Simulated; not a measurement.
Computed with an electronic-structure code on PBE0-D4/def2-TZVP structures; ΔE is electronic, products minus reactants. CCSD(T)/CBS is the MP2 limit (def2-TZVPP, def2-QZVPP) plus CCSD(T) − MP2 in def2-TZVPP, frozen cores. This one scheme is used for every species. DFT in def2-TZVPP. Each species was taken in one conformer, which may not be the lowest.

`C=C[SiH](O)O` + `BN` → `BNC=C` + `O[SiH2]O`  (substitution at a C–Si bond)

```json
{"level": "BHLYP-D4", "ΔE (kcal/mol)": "10.5"}
{"level": "SCS-MP2/def2-QZVPP", "ΔE (kcal/mol)": "10.7"}
```

Problem. What does CCSD(T)/CBS give? (Estimate.)

Solution. Computed: +11.3 kcal/mol. The listed levels differ from it by -0.8, -0.6 kcal/mol.

Largest T1 diagnostic among the species: 0.013.

At CCSD(T), def2-SVP lies −3.1 kcal/mol from the extrapolated value and def2-TZVPP −0.3 kcal/mol. Leaving LDA and LC-ωPBE aside and taking each functional with its dispersion term where it has one, the values, not all of them listed here, spread over 2.3 kcal/mol, from PBE-D4 to ωB97M-V. LDA lies −1.3 kcal/mol from PBE without D4.

CCSD(T)/CBS has its own doubt, a few kJ/mol and more with outer-core shells, so smaller differences from it don't rank the levels.

Wall-clock times of runs on species here (6 to 11 atoms): LC-wPBE/def2-TZVPP single point (2 runs), 0.95 to 1.1 s each on 4 threads; PBE0-D4/def2-TZVP vibrational analysis (4 runs), 9 s to 2.1 min each on 2 to 4 threads. They ran on various AMD EPYC and Arm Neoverse processors (where recorded). Some hosts were shared, and the program was a development build.
